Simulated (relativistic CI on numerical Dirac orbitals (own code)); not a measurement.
# Ra⁺: what numerical and physical settings do to a radial Dirac CI calculation

Reference input:

```
atom Ra  Z=88  charge=1  electrons=87
nucleus A=226  rms_radius_fm=5.7211
hamiltonian dirac-coulomb  breit=on  qed=on  c_scale=1
orbitals kli  potential=per-configuration
slater_scale 1
correlation none
mixing on
grid step=0.0125 r_max=161.8
scf mixing=0.4 start=green max_iterations=150 tolerance=2e-08 node_fill=0.05
configurations
  [Rn] 7s
  [Rn] 6d
  [Rn] 7p
end
```

Computed lowest total energy -24973.49688 Ha, first excitation 13178.1 cm⁻¹, 36 SCF steps. Runs with settings changed; * marks those that are bad on purpose (the QED terms keep the true α when c is scaled):

| Changed | Outcome | Lowest level | ΔE (Ha) | First excitation (cm⁻¹) | SCF steps | Message |
| --- | --- | --- | --- | --- | --- | --- |
| speed of light × 2, SCF tolerance 0.0001 | converged | 7s 2S_1/2 | 1490 | 2257.1 | 24 |  |
| end of the grid at 242.7 bohr | converged | 7s 2S_1/2 | 0 | 13178.1 | 36 |  |
| speed of light × 1.25 | converged | 7s 2S_1/2 | 785 | 7425.9 | 36 |  |
| QED terms off, nuclear radius 7.4374 fm | converged | 7s 2S_1/2 | -16.7 | 13257.1 | 36 |  |
| speed of light × 0.2 * | not converged |  |  |  | 1 | SCF of 1s2 2s2 2p6 3s2 3p6 3d10 4s2 4p6 4d10 4f14 5s2 5p6 5d10 6s2 6p6 7s stopped: an orbital could not be found |
| charge 0 * | refused |  |  |  | 0 | configuration [Rn] 7s has 87 electrons, the ion has 88 |

With so few configurations and no correlation, terms lie too far apart (by 10 to 50 % near neutrality), their order can be wrong, and levels of other configurations are missing.
